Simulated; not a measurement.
Rf+, configuration [Rn] 5f14 6d1 7s2.

Calculated with a radial shooting solver on a logarithmic mesh with Libxc functionals: scalar-relativistic Kohn-Sham, exchange-only B88, spin-polarised, spherical densities, finite nucleus; open shells are filled with parallel spins first (spin-orbit coupling, left out, can overturn this in heavy ions); Fermi nuclear charge, rms radius 5.95 fm (estimated from 0.836 A^(1/3) + 0.57 fm).

Energy parts (hartree):
part                   energy
total             -38456.3960
kinetic            48105.0481
electron-nucleus  -99970.9317
Hartree            13997.4441
exchange            -587.9565

Orbitals (lengths in bohr, moments of r in powers of bohr; r(90%) holds 90 % of the orbital's charge):
[
 {"orbital": "1s up", "occ.": "1", "eigenvalue (hartree)": "-5794.056", "r(90%)": "0.0211"},
 {"orbital": "1s down", "occ.": "1", "eigenvalue (hartree)": "-5794.056", "r(90%)": "0.0211"},
 {"orbital": "2s up", "occ.": "1", "eigenvalue (hartree)": "-1138.825", "r(90%)": "0.0742"},
 {"orbital": "2s down", "occ.": "1", "eigenvalue (hartree)": "-1138.825", "r(90%)": "0.0742"},
 {"orbital": "2p up", "occ.": "3", "eigenvalue (hartree)": "-897.4913", "r(90%)": "0.0751"},
 {"orbital": "2p down", "occ.": "3", "eigenvalue (hartree)": "-897.4908", "r(90%)": "0.0751"},
 {"orbital": "3s up", "occ.": "1", "eigenvalue (hartree)": "-298.6162", "r(90%)": "0.180"},
 {"orbital": "3s down", "occ.": "1", "eigenvalue (hartree)": "-298.6162", "r(90%)": "0.180"},
 {"orbital": "3p up", "occ.": "3", "eigenvalue (hartree)": "-233.3975", "r(90%)": "0.194"},
 {"orbital": "3p down", "occ.": "3", "eigenvalue (hartree)": "-233.3975", "r(90%)": "0.194"},
 {"orbital": "3d up", "occ.": "5", "eigenvalue (hartree)": "-187.3132", "r(90%)": "0.183"},
 {"orbital": "3d down", "occ.": "5", "eigenvalue (hartree)": "-187.3129", "r(90%)": "0.183"},
 {"orbital": "4s up", "occ.": "1", "eigenvalue (hartree)": "-81.55358", "r(90%)": "0.374"},
 {"orbital": "4s down", "occ.": "1", "eigenvalue (hartree)": "-81.55324", "r(90%)": "0.374"},
 {"orbital": "4p up", "occ.": "3", "eigenvalue (hartree)": "-60.36982", "r(90%)": "0.414"},
 {"orbital": "4p down", "occ.": "3", "eigenvalue (hartree)": "-60.36950", "r(90%)": "0.414"},
 {"orbital": "4d up", "occ.": "5", "eigenvalue (hartree)": "-42.80644", "r(90%)": "0.437"},
 {"orbital": "4d down", "occ.": "5", "eigenvalue (hartree)": "-42.80606", "r(90%)": "0.437"},
 {"orbital": "4f up", "occ.": "7", "eigenvalue (hartree)": "-25.50957", "r(90%)": "0.436"},
 {"orbital": "4f down", "occ.": "7", "eigenvalue (hartree)": "-25.50926", "r(90%)": "0.436"},
 {"orbital": "5s up", "occ.": "1", "eigenvalue (hartree)": "-19.50941", "r(90%)": "0.739"},
 {"orbital": "5s down", "occ.": "1", "eigenvalue (hartree)": "-19.50865", "r(90%)": "0.739"},
 {"orbital": "5p up", "occ.": "3", "eigenvalue (hartree)": "-12.62665", "r(90%)": "0.851"},
 {"orbital": "5p down", "occ.": "3", "eigenvalue (hartree)": "-12.62612", "r(90%)": "0.851"},
 {"orbital": "5d up", "occ.": "5", "eigenvalue (hartree)": "-6.48950", "r(90%)": "0.997"},
 {"orbital": "5d down", "occ.": "5", "eigenvalue (hartree)": "-6.48898", "r(90%)": "0.997"},
 {"orbital": "5f up", "occ.": "7", "eigenvalue (hartree)": "-0.90689", "r(90%)": "1.48"},
 {"orbital": "5f down", "occ.": "7", "eigenvalue (hartree)": "-0.90277", "r(90%)": "1.47"},
 {"orbital": "6s up", "occ.": "1", "eigenvalue (hartree)": "-3.10419", "r(90%)": "1.62"},
 {"orbital": "6s down", "occ.": "1", "eigenvalue (hartree)": "-3.09694", "r(90%)": "1.62"},
 {"orbital": "6p up", "occ.": "3", "eigenvalue (hartree)": "-1.49945", "r(90%)": "2.11"},
 {"orbital": "6p down", "occ.": "3", "eigenvalue (hartree)": "-1.48307", "r(90%)": "2.10"},
 {"orbital": "6d up", "occ.": "1", "eigenvalue (hartree)": "-0.32519", "r(90%)": "3.87"},
 {"orbital": "6d down", "occ.": "0", "eigenvalue (hartree)": "-0.29856", "r(90%)": "3.95"},
 {"orbital": "7s up", "occ.": "1", "eigenvalue (hartree)": "-0.44268", "r(90%)": "4.41"},
 {"orbital": "7s down", "occ.": "1", "eigenvalue (hartree)": "-0.41654", "r(90%)": "4.49"},
 {"orbital": "7p up", "occ.": "0", "eigenvalue (hartree)": "-0.21988", "r(90%)": "6.39"},
 {"orbital": "7p down", "occ.": "0", "eigenvalue (hartree)": "-0.20518", "r(90%)": "6.62"}
]

The highest occupied level is 6d up at -8.849 eV. The density falls to 0.001 e/bohr^3 at r = 4.59 bohr. The electron density at the nucleus is 1.952e+07 e/bohr^3 (large components only). Spin moment in Bohr magnetons: 1. For comparison, the ionisation energy in NIST's Atomic Spectra Database is 14.35 eV (theoretical). In exact Kohn-Sham theory the highest level is minus the ionisation energy, but local and semilocal functionals leave it too shallow, through self-interaction and a potential that decays too fast; potentials with the right tail come closer. Summed over all electrons, <r^2> = 72.34 bohr^2, which gives a Langevin (diamagnetic) susceptibility term of -57.3 x 10^-6 cm^3/mol. The spin density at the nucleus is -2.09 e/bohr^3 (1s 0.05, 2s -0.81, 3s 0.41, 4s 0.33, 5s 0.52, 6s -24.21, 7s 21.63).

Timing: the run behind this took 0.4 s (wall time) on one thread (processor not recorded).
